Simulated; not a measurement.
Nudged elastic band run: FGeH5

The input (input.yaml):

```yaml
crystal:
  periodic: [false, false, false]
  atoms:
    - { symbol: Ge, position_ang: [0.239102, -0.003625, -0.156261] }
    - { symbol: H, position_ang: [-0.010124, -0.012716, 1.379843] }
    - { symbol: H, position_ang: [1.761987, 0.008675, -0.342048] }
    - { symbol: H, position_ang: [-0.406012, 1.259846, -0.736742] }
    - { symbol: H, position_ang: [-0.386573, -1.272112, -0.746865] }
    - { symbol: F, position_ang: [-2.517609, 0.013285, 1.692134] }
    - { symbol: H, position_ang: [-1.567071, 0.006646, 1.643041] }
basis:
  gaussian: { orbitals: def2-mTZVP }
hamiltonian:
  xc: lda
neb:
  order_check: false
  images: 9
  f_tol: 0.05
  max_iterations: 60
  final_atoms:
    - { symbol: Ge, position_ang: [-0.33272003, 0.0002914, -0.61985425] }
    - { symbol: H, position_ang: [-0.16575636, -2.816e-05, 3.04862863] }
    - { symbol: H, position_ang: [0.94148763, 0.00221789, 0.24135651] }
    - { symbol: H, position_ang: [-0.48664376, 1.2809164, -1.45754286] }
    - { symbol: H, position_ang: [-0.48249254, -1.2805562, -1.45795492] }
    - { symbol: F, position_ang: [-1.67607227, -0.00206564, 0.49880012] }
    - { symbol: H, position_ang: [-0.68410266, -0.00077668, 2.47966877] }
  initial_path:
    images:
      - { positions_ang: [[0.239102, -0.003625, -0.156261], [-0.010124, -0.012716, 1.379843], [1.761987, 0.008675, -0.342048], [-0.406012, 1.259846, -0.736742], [-0.386573, -1.272112, -0.746865], [-2.517609, 0.013285, 1.692134], [-1.567071, 0.006646, 1.643041]] }
      - { positions_ang: [[0.19435004, -0.00272633, -0.12163495], [-0.02028627, -0.01051435, 1.48694155], [1.70888694, 0.00749406, -0.36168539], [-0.46370037, 1.26103005, -0.69470357], [-0.44770588, -1.27045571, -0.70347066], [-2.3915283, 0.01032331, 1.46675296], [-1.46631616, 0.00484797, 1.66090207]] }
      - { positions_ang: [[0.14959807, -0.00182766, -0.0870089], [-0.03044854, -0.00831269, 1.59404011], [1.65578688, 0.00631313, -0.38132279], [-0.52138875, 1.2622141, -0.65266515], [-0.50883876, -1.26879943, -0.66007632], [-2.26544759, 0.00736161, 1.24137191], [-1.36556131, 0.00304994, 1.67876314]] }
      - { positions_ang: [[0.10484611, -0.00092899, -0.05238285], [-0.04061081, -0.00611104, 1.70113866], [1.60268682, 0.00513219, -0.40096018], [-0.57907712, 1.26339815, -0.61062672], [-0.56997164, -1.26714314, -0.61668198], [-2.13936689, 0.00439992, 1.01599087], [-1.26480647, 0.00125191, 1.6966242]] }
      - { positions_ang: [[0.06009414, -3.032e-05, -0.0177568], [-0.05077308, -0.00390939, 1.80823721], [1.54958676, 0.00395126, -0.42059757], [-0.6367655, 1.2645822, -0.5685883], [-0.63110452, -1.26548685, -0.57328764], [-2.01328619, 0.00143822, 0.79060982], [-1.16405163, -0.00054613, 1.71448527]] }
      - { positions_ang: [[0.01534218, 0.00086835, 0.01686925], [-0.06093535, -0.00170773, 1.91533576], [1.49648671, 0.00277032, -0.44023497], [-0.69445387, 1.26576626, -0.52654987], [-0.69223739, -1.26383056, -0.5298933], [-1.88720548, -0.00152347, 0.56522878], [-1.06329678, -0.00234416, 1.73234634]] }
      - { positions_ang: [[-0.05427026, 0.00075296, -0.11047545], [-0.08189956, -0.00137182, 2.14199434], [1.38548689, 0.00265983, -0.30391667], [-0.65289185, 1.26879628, -0.71274847], [-0.65028842, -1.26717569, -0.71550562], [-1.84497884, -0.00163191, 0.55194305], [-0.98745796, -0.00203066, 1.88181083]] }
      - { positions_ang: [[-0.1238827, 0.00063757, -0.23782015], [-0.10286376, -0.0010359, 2.36865291], [1.27448708, 0.00254935, -0.16759838], [-0.61132983, 1.27182631, -0.89894707], [-0.60833945, -1.27052082, -0.90111795], [-1.8027522, -0.00174034, 0.53865732], [-0.91161914, -0.00171717, 2.03127531]] }
      - { positions_ang: [[-0.19349515, 0.00052218, -0.36516485], [-0.12382796, -0.00069999, 2.59531149], [1.16348726, 0.00243886, -0.03128008], [-0.56976781, 1.27485634, -1.08514567], [-0.56639048, -1.27386595, -1.08673027], [-1.76052556, -0.00184878, 0.52537158], [-0.83578031, -0.00140367, 2.1807398]] }
      - { positions_ang: [[-0.26310759, 0.00040679, -0.49250955], [-0.14479216, -0.00036407, 2.82197006], [1.05248745, 0.00232837, 0.10503821], [-0.52820578, 1.27788637, -1.27134426], [-0.52444151, -1.27721107, -1.2723426], [-1.71829891, -0.00195721, 0.51208585], [-0.75994149, -0.00109018, 2.33020428]] }
      - { positions_ang: [[-0.33272003, 0.0002914, -0.61985425], [-0.16575636, -2.816e-05, 3.04862863], [0.94148763, 0.00221789, 0.24135651], [-0.48664376, 1.2809164, -1.45754286], [-0.48249254, -1.2805562, -1.45795492], [-1.67607227, -0.00206564, 0.49880012], [-0.68410266, -0.00077668, 2.47966877]] }
```

Launched with:

```bash
$ dft run input.yaml --threads 1 --pin off --max-ram 2048MiB --backend cpu --events-out ev --progress --plain --runs-dir out
```

Output, in part (warnings, iteration lines, the closing report on the highest movable image, with atoms numbered from 0):

```
NEB end point (image 0): max|allowed force component| = 1.441e-2 eV/Å (the criterion of neb.relax_end_points is 1.000e-2)
NEB end point (image 10): max|allowed force component| = 1.968e-2 eV/Å (the criterion of neb.relax_end_points is 1.000e-2)
NEB iter   1: max|band force component| = 4.737e0 eV/Å  barrier→ = 2.5756 eV  barrier← = 2.7946 eV  Δτ_max = 0.2000 Å  (262 SCF iters)
NEB iter   2: max|band force component| = 2.083e0 eV/Å  barrier→ = 1.9232 eV  barrier← = 2.1421 eV  Δτ_max = 0.2000 Å  (266 SCF iters)
NEB iter   3: max|band force component| = 1.021e0 eV/Å  barrier→ = 1.4720 eV  barrier← = 1.6910 eV  Δτ_max = 0.2000 Å  (236 SCF iters)
NEB iter   4: max|band force component| = 7.831e-1 eV/Å  barrier→ = 1.2314 eV  barrier← = 1.4504 eV  Δτ_max = 0.0719 Å  (241 SCF iters)
NEB iter   5: max|band force component| = 6.032e-1 eV/Å  barrier→ = 1.3369 eV  barrier← = 1.5559 eV  Δτ_max = 0.0564 Å  (237 SCF iters)
NEB iter   6: max|band force component| = 6.073e-1 eV/Å  barrier→ = 1.3059 eV  barrier← = 1.5249 eV  CI = image 4  Δτ_max = 0.0929 Å  (231 SCF iters)
NEB iter   7: max|band force component| = 6.665e-1 eV/Å  barrier→ = 1.3593 eV  barrier← = 1.5783 eV  CI = image 4  Δτ_max = 0.0263 Å  (243 SCF iters)
NEB iter   8: max|band force component| = 2.027e-1 eV/Å  barrier→ = 1.3474 eV  barrier← = 1.5663 eV  CI = image 4  Δτ_max = 0.0124 Å  (215 SCF iters)
NEB iter   9: max|band force component| = 6.233e-2 eV/Å  barrier→ = 1.3463 eV  barrier← = 1.5653 eV  CI = image 4  Δτ_max = 0.0066 Å  (205 SCF iters)
NEB iter  10: max|band force component| = 5.192e-2 eV/Å  barrier→ = 1.3462 eV  barrier← = 1.5652 eV  CI = image 4  Δτ_max = 0.0042 Å  (182 SCF iters)
NEB iter  11: max|band force component| = 2.190e-2 eV/Å  barrier→ = 1.3462 eV  barrier← = 1.5651 eV  CI = image 4  Δτ_max = 0.0000 Å  (391 SCF iters)
Total energy: -59210.79239689 eV, -2175.9564860692 hartree
Atom 0 at    -0.193078     0.000820    -0.106327 Å, force     0.004759    -0.000025     0.009198 eV/Å
Atom 1 at     0.031747    -0.001699     1.753479 Å, force    -0.006610    -0.000048    -0.002843 eV/Å
Atom 2 at     1.358572     0.002198     0.003000 Å, force     0.001400     0.000048    -0.000300 eV/Å
Atom 3 at    -0.612549     1.319149    -0.768133 Å, force    -0.000839     0.003928    -0.001967 eV/Å
Atom 4 at    -0.610159    -1.316972    -0.770676 Å, force    -0.000759    -0.003946    -0.001894 eV/Å
Atom 5 at    -1.938472    -0.001421     0.927170 Å, force    -0.005905     0.000126     0.004890 eV/Å
Atom 6 at    -0.922360    -0.002076     1.694589 Å, force     0.007954    -0.000083    -0.007083 eV/Å
Dipole moment:     0.378900     0.000337    -0.135213 e Å
```

The run converged. A vibrational analysis at the climbing image gives 2 clearly imaginary modes (1044i, 182i cm⁻¹): a point of higher order, so a lower path passes nearby. The orbitals stay closed-shell, which can raise the energy where a bond breaks towards radicals; this wasn't checked here.

Final band (atoms are numbered from 1 in the order of the input):

| image | path coordinate (Å) | energy (kJ/mol) | Ge1–H2 (Å) | F6–H7 (Å) | Ge1–F6 (Å) |
| --- | --- | --- | --- | --- | --- |
| 0 | 0.00 | 0.0 | 1.56 | 0.95 | 3.32 |
| 1 | 0.40 | 1.7 | 1.56 | 0.95 | 3.01 |
| 2 | 0.80 | 19.2 | 1.58 | 0.97 | 2.63 |
| 3 | 1.21 | 73.4 | 1.69 | 1.02 | 2.29 |
| 4 | 1.61 | 129.9 | 1.87 | 1.27 | 2.03 |
| 5 | 1.98 | 89.9 | 2.10 | 1.55 | 1.86 |
| 6 | 2.34 | 40.4 | 2.38 | 1.74 | 1.79 |
| 7 | 2.71 | 5.9 | 2.66 | 1.88 | 1.76 |
| 8 | 3.08 | -13.1 | 2.98 | 2.02 | 1.75 |
| 9 | 3.45 | -19.9 | 3.34 | 2.14 | 1.75 |
| 10 | 3.82 | -21.1 | 3.67 | 2.22 | 1.75 |

Time of the run: 100 s on 1 thread of Arm Neoverse V1, on a shared host, peak memory 0.12 GiB.
